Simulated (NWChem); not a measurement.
```csv
,SMILES,formula,geometry optimised at
A,C[SiH2][SiH](F)F,CH6F2Si2,PBE0/def2-SVP
B,[SiH2]=[Si],"Si2H2, singlet",PBE-D3(BJ)/def2-SVP
C,F[Si]Br,"SiBrF, singlet",B3LYP/6-31G* (spherical d)
D,O=C/N=C/[SiH2]F,C2H4FNOSi,PBE-D3(BJ)/def2-SVP
```

Task: Rank by solvation free energy in water, lowest first, as NWChem gives it at M06-2X/def2-SVP with SMD on gas-phase geometries. Flexible species stand in one conformer each, which need not be the lowest.

Result: D (-4.6 kcal/mol), C (-1.6 kcal/mol), B (-0.7 kcal/mol), A (1.2 kcal/mol)
